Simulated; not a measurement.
System: BaO, charge 0, singlet. BaO (SMILES [Ba]=[O]).
B3LYP-D3(BJ)/def2-TZVP minimum from the program:
```
Ba
O 1 1.9467
```
Charge 0, spin multiplicity 1.

Total energies in def2-QZVPP, 8 correlated electrons, 5 frozen orbitals. Radicals and triplets start from unrestricted determinants; spin-orbit coupling is neglected. Cores are frozen in correlated methods (noble-gas shells, and filled d and f shells in the p block). Here that freezes Ba 5s and 5p, though they lie close to O 2s and mix with it, so the energies and the differences between methods leave out semicore correlation. Past Kr the def2 sets carry scalar-relativistic core potentials. The T1 diagnostic of BaO ([O]=[Ba], singlet) is 0.024 in this basis.

| method | program | energy (Eh) | minus CCSDT(Q) (mEh) |
|---|---|---|---|
| HF | unnamed code | -99.99531 | 311.86 |
| MP2 | unnamed code | -100.31270 | -5.54 |
| CCSD | unnamed code | -100.29103 | 16.14 |
| CCSD(T) | unnamed code | -100.30658 | 0.59 |
| CCSDT(Q) | unnamed code | -100.30717 | 0.00 |

Rough core times of the program's runs on a shared machine: CCSD(T) under 20 s, CCSDT(Q) 5 min.
